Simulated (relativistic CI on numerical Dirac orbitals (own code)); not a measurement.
Calculated at this level of theory: Dirac-Coulomb-Breit CI, separate exchange-only KLI orbitals for each configuration, model QED, unscaled Slater integrals (own radial code, finite nucleus).

Configurations in the expansion (outside the closed core [Kr] 4d10): 4f14.5s2.5p6, 4f14.5s2.5p5.5d, 4f14.5s.5p6.5d, 4f14.5s2.5p5.5f, 4f14.5s2.5p5.5g, 4f14.5s.5p6.5f, 4f14.5s2.5p5.6s, 4f14.5s.5p6.5g, 4f14.5s2.5p5.6p, 4f13.5s2.5p6.5d, 4f14.5s.5p6.6s, 4f14.5s2.5p5.6d, 4f14.5s.5p6.6p, 4f14.5s2.5p5.6f, 4f14.5s2.5p5.7s, 4f14.5p6.5d.5f, 4f14.5p6.5d2, 4f14.5p5.5d3, 4f14.5p5.5d2.5f, 4f14.5p5.5d2.5g, 4f14.5p5.5d2.6s, 4f14.5p6.5f2, 4f14.5p5.5d.5f2, 4f14.5p5.5f3, 4f14.5p5.5f2.5g, 4f14.5p5.5f2.6s, 4f14.5p6.5g2, 4f14.5p5.5d.5g2, 4f14.5p5.5f.5g2, 4f14.5p5.5g3, 4f14.5p5.5g2.6s. Double excitations out of closed p, d and f shells are left out; levels of such configurations are missing from the list, as are those of other unlisted configurations, and high levels can miss mixing partners. These lack a partner that the ground configuration has and come out too high: 4f14.5s2.5p5.6p, 4f13.5s2.5p6.5d, 4f14.5s2.5p5.6d, 4f14.5s2.5p5.6f, 4f14.5s2.5p5.7s.

At this charge energies of transitions that change n are usually good to better than 1 %, and those within a shell (Δn = 0) to a few per cent.

Outline of the computed level scheme of Bk XXX. Lowest level of each configuration: 4f14.5s2.5p6 1S_0 at 0.000 eV; 4f14.5s2.5p5.5d 3P°_0 at 112.256 eV; 4f14.5s2.5p5.5f 3D_1 at 275.756 eV; 4f14.5s.5p6.5d 3D_1 at 302.331 eV; 4f14.5s2.5p5.6s 3P°_2 at 307.462 eV; 4f14.5s2.5p5.6p 3P_1 at 344.365 eV; 4f14.5s2.5p5.5g 3F°_2 at 419.935 eV.

Some strong electric-dipole decays among the lowest 45 levels: 4f14.5s2.5p5.5d 1P°_1 → 4f14.5s2.5p6 1S_0 (2.9e+12 s⁻¹); 4f14.5s2.5p5.6s 1P°_1 → 4f14.5s2.5p6 1S_0 (1.5e+12 s⁻¹); 4f14.5s.5p6.5d 3D_1 → 4f14.5s2.5p5.5d 3P°_1 (1.1e+12 s⁻¹); 4f14.5s2.5p5.5d 1P°_1 → 4f14.5s2.5p6 1S_0 (1.0e+12 s⁻¹); 4f14.5s.5p6.5d 3D_2 → 4f14.5s2.5p5.5d 3F°_3 (9.0e+11 s⁻¹); 4f14.5s2.5p5.5f 3G_3 → 4f14.5s2.5p5.5d 3F°_2 (8.9e+11 s⁻¹); 4f14.5s2.5p5.5f 3G_4 → 4f14.5s2.5p5.5d 3F°_3 (8.7e+11 s⁻¹); 4f14.5s.5p6.5d 3D_3 → 4f14.5s2.5p5.5d 3F°_4 (8.7e+11 s⁻¹).

LS names give the leading component of a level, which can be under half, so a name can repeat, a term be missing and a line seem to break the LS rules.

The run behind this needed 9.9 s (wall time) on one thread of Intel Xeon Platinum 8488C (Sapphire Rapids). The host was shared with other jobs.
